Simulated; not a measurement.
```yaml
crystal:
  periodic: [false, false, false]
  atoms:
    - {symbol: F, position_ang: [-2.428882, 0.133403, -0.023903]}
    - {symbol: Ge, position_ang: [-0.574243, 0.570101, -0.801154]}
    - {symbol: C, position_ang: [0.627767, -0.177818, 0.628634]}
    - {symbol: O, position_ang: [0.216728, -1.214687, -0.467368]}
    - {symbol: H, position_ang: [-0.667388, 0.976542, -2.054893]}
    - {symbol: H, position_ang: [1.847848, 0.520838, 0.334745]}
    - {symbol: H, position_ang: [0.809089, -0.516841, 1.916801]}
basis:
  gaussian: {orbitals: pcseg-2, fitting: {mean_field: cc-pVTZ-jkfit}}
hamiltonian: {xc: {name: r2SCAN0}, dispersion: d4}
relax: {f_tol: 0.0001, max_steps: 2}
```

```sh
$ dft run in.yaml --threads 2 --pin off --events-out ev --progress --plain --max-ram 4352MiB
```

Output, abridged:

```
Functional definition: r2SCAN0
534 factors; integrals over basis functions are off by at most 8.3e-1 eV
mean field evaluation 1: about -62353.4233 eV, gradient 6.5e1 eV
mean field evaluation 2: about -62274.5110 eV, gradient 1.9e2 eV
mean field evaluation 4: about -62361.2130 eV, gradient 1.9e1 eV
mean field evaluation 8: about -62361.7991 eV, gradient 1.5e-1 eV
mean field evaluation 16: about -62361.8025 eV, gradient 9.6e-6 eV
mean field -62361.80253314 eV, -2291.7539727448 hartree, gradient 9.5e-6 eV, S^2 0.000000; 0 other end points of the search recorded, 0 dependent functions left out
reference -62361.80254487 eV, -2291.7539731760 hartree; 29, 29 occupied and 146, 146 virtual orbitals, 534 factors
relax step   1: F+E_penalty+E_count = -62361.83688715 eV  Δ(F+E_penalty+E_count) = +0.000e0 eV  max|allowed force component| = 9.698e0 eV/Å  Δτ_max = 0.0000 Å  (29 SCF iters, accepted)
534 factors; integrals over basis functions are off by at most 8.1e-1 eV
mean field -62365.45977679 eV, -2291.8883739703 hartree, gradient 8.0e-5 eV, S^2 0.000000; 0 other end points of the search recorded, 0 dependent functions left out
reference -62365.45978809 eV, -2291.8883743855 hartree; 29, 29 occupied and 146, 146 virtual orbitals, 534 factors
relax step   2: F+E_penalty+E_count = -62365.49080834 eV  Δ(F+E_penalty+E_count) = -3.654e0 eV  max|allowed force component| = 3.989e0 eV/Å  Δτ_max = 0.1948 Å  (33 SCF iters, accepted)
Error: geometry relaxation did not converge after 2 steps: max|allowed force component| = 3.99e0 eV/Å (threshold 1.0e-4). Raise `relax.max_steps` over both its present limit and 2, loosen `relax.f_tol`, or start from a geometry closer to equilibrium. Where this run's directory can be resumed (`checkpoint.write`), a resume goes on for up to `relax.max_steps` more
```

Task: What is wrong with this run?

Result: The relaxation is allowed too few steps for its threshold. The run did not converge.

The run that failed lasted 10 s of wall time on 2 threads of Arm Neoverse V1. The host was shared, and the program was a development build.
